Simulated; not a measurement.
Tc3+, configuration [Kr] 4d3 5p1 (not the ground configuration). Calculated with a radial shooting solver on a logarithmic mesh with Libxc functionals: scalar-relativistic Kohn-Sham, SCAN, spin-polarised, spherical densities, finite nucleus; open shells are filled with parallel spins first (spin-orbit coupling, left out, can overturn this in heavy ions); meta-GGA in the generalised Kohn-Sham scheme; Fermi nuclear charge, rms radius 4.4112 fm.

Local quantities along the radius. ELF = 1/(1 + alpha^2) is the electron localisation function; alpha = (tau - tau_W)/tau_unif compares the Pauli kinetic energy density with that of the uniform gas (summed over spins); -r V(r) is the screened charge that the Kohn-Sham potential of spin up presents (atomic units); s = |grad rho|/(2 (3 pi^2)^(1/3) rho^(4/3)) is the reduced gradient; r v_xc is r times the local exchange-correlation potential of spin up (hartree bohr, multiplicative part alone). tau is taken from the large components.

r (bohr)    ELF    alpha  -r V(r)       s    r v_xc
0.001344  1.000  0.02178    42.78  0.6388  -0.09999
0.001552  1.000  0.02180    42.74  0.6057   -0.1081
0.001778  1.000  0.02195    42.69  0.5790   -0.1171
0.002054  1.000  0.02227    42.64  0.5553   -0.1279
0.002372  0.999  0.02276    42.58  0.5357   -0.1404
0.002739  0.999  0.02346    42.50  0.5199   -0.1547
0.003163  0.999  0.02441    42.42  0.5076   -0.1708
0.003624  0.999  0.02557    42.33  0.4988   -0.1880
0.004185  0.999  0.02716    42.22  0.4926   -0.2082
0.004834  0.999  0.02920    42.09  0.4893   -0.2308
0.005582  0.999  0.03184    41.94  0.4889   -0.2557
0.006447  0.999  0.03526    41.77  0.4914   -0.2831
0.007386  0.998  0.03945    41.59  0.4967   -0.3111
0.00853   0.998  0.04530    41.37  0.5054   -0.3431
0.009851  0.997  0.05319    41.12  0.5176   -0.3772
0.01138   0.996  0.06405    40.83  0.5336   -0.4133
0.01303   0.994  0.07833    40.52  0.5526   -0.4488
0.01505   0.990  0.09995    40.15  0.5771   -0.4879
0.01739   0.983   0.1320    39.74  0.6063   -0.5287
0.02008   0.968   0.1808    39.27  0.6398   -0.5729
0.02319   0.938   0.2569    38.77  0.6761   -0.6254
0.02657   0.880   0.3686    38.25  0.7092   -0.6938
0.03068   0.767   0.5504    37.66  0.7349   -0.7807
0.03543   0.600   0.8166    36.02  0.7354    0.1122
0.04092   0.431    1.150    36.30  0.6916   -0.9864
0.04726   0.329    1.427    35.06  0.5922   -0.6622
0.05414   0.311    1.488    34.15  0.4666   -0.6923
0.06253   0.373    1.297    33.02  0.3497   -0.6542
0.07221   0.502   0.9967    31.87  0.2904   -0.6944
0.0834    0.646   0.7400    30.95  0.2937    -1.051
0.09631   0.741   0.5919    29.57  0.3413    -1.036
0.1103    0.771   0.5452    28.27  0.4093    -1.098
0.1274    0.736   0.5996    26.86  0.4911    -1.168
0.1472    0.609   0.8019    24.70  0.5593   -0.5451
0.17      0.414    1.189    23.97  0.5618    -1.404
0.1963    0.294    1.551    21.89  0.4528   -0.9801
0.2249    0.313    1.482    20.37  0.2967    -1.074
0.2597    0.463    1.076    18.54  0.2094    -1.002
0.2999    0.654   0.7276    17.23  0.2342    -1.456
0.3464    0.758   0.5656    15.54  0.3268    -1.454
0.4001    0.777   0.5356    14.01  0.4548    -1.479
0.4583    0.718   0.6272    12.68  0.6008    -1.457
0.5293    0.518   0.9643    11.05  0.7543    -1.058
0.6113    0.269    1.649    9.780  0.7880   -0.8965
0.706     0.189    2.070    8.815  0.5656   -0.9734
0.8153    0.353    1.355    7.889  0.3363    -1.042
0.9341    0.637   0.7551    7.421  0.3262    -1.448
1.079     0.776   0.5371    6.554  0.4525    -1.393
1.246     0.774   0.5409    5.912  0.6327    -1.406
1.439     0.671   0.7010    4.801  0.8545   -0.7835
1.648     0.475    1.051    5.348   1.084    -1.656
1.904     0.274    1.630    4.269   1.314   -0.8161
2.199     0.163    2.263    4.085   1.408   -0.7960
2.539     0.158    2.313    3.974   1.374   -0.7990
2.932     0.213    1.920    3.935   1.471   -0.8397
3.36      0.264    1.671    3.838   1.861   -0.7899
3.88      0.240    1.780    3.510   2.706   -0.4902
4.481     0.144    2.434    3.269   4.261   -0.2631
5.175     0.053    4.227    3.226   7.247   -0.2248
5.977     0.011    9.398    3.174   13.47   -0.1737
6.847     0.002    25.37    3.105   26.61   -0.1050
7.908     0.000    95.15    3.047   61.61  -0.04663

On this mesh the ELF has minima near r = 0.054, 0.20, 0.71, 2.5 bohr, which separate the shells, and maxima near 0.0013 (1.00), 0.11 (0.77), 0.40 (0.78), 1.1 (0.78), 3.4 (0.26).

Self-consistent cycle (total energy in hartree, residual of the potential): 1: -4277.127558, 9e+00; 2: -4282.119534, 4e+00; 3: -4284.076025, 8e-01; 4: -4284.103843, 4e-01; 5: -4284.129037, 3e-02; 6: -4284.128811, 2e-02; 7: -4284.129359, 4e-03; 8: -4284.129354, 9e-04; 9: -4284.129354, 3e-04; 10: -4284.129356, 1e-04; 11: -4284.129355, 7e-05; 12: -4284.129355, 4e-05; 13: -4284.129355, 1e-05; 14: -4284.129355, 6e-06; 15: -4284.129355, 1e-06.

The calculation behind this took 0.29 s of wall time on one thread of Arm Neoverse N1. The host was shared with other jobs.
